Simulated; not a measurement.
The numbers below are computed, except where a source is named.
Question: Species: Fm84+. Configuration: [Ne] 3s2 3p4. Code: a radial shooting solver on a logarithmic mesh with Libxc functionals. Model: scalar-relativistic Kohn-Sham, PBE, spin-unpolarised, spherical densities, point nucleus. Some entries of the table are withheld. Estimate them.

orbital  occ.  eigenvalue (hartree)  <r> (bohr)  <1/r> (bohr^-1)
1s          2             -5555.792     0.01196            145.0
2s          2             -1306.274         (1)            34.47
2p          6                   (2)         (3)            27.15
3s          2                   (4)         (5)            13.38
3p          4             -460.9030         (6)            11.35

Answer: 
(1) 2s <r> (bohr): 0.04981
(2) 2p eigenvalue (hartree): -1105.206
(3) 2p <r> (bohr): 0.04756
(4) 3s eigenvalue (hartree): -518.1945
(5) 3s <r> (bohr): 0.1227
(6) 3p <r> (bohr): 0.1263

Cost: the calculation behind this took 0.06 s (wall time) on one thread (processor not recorded).
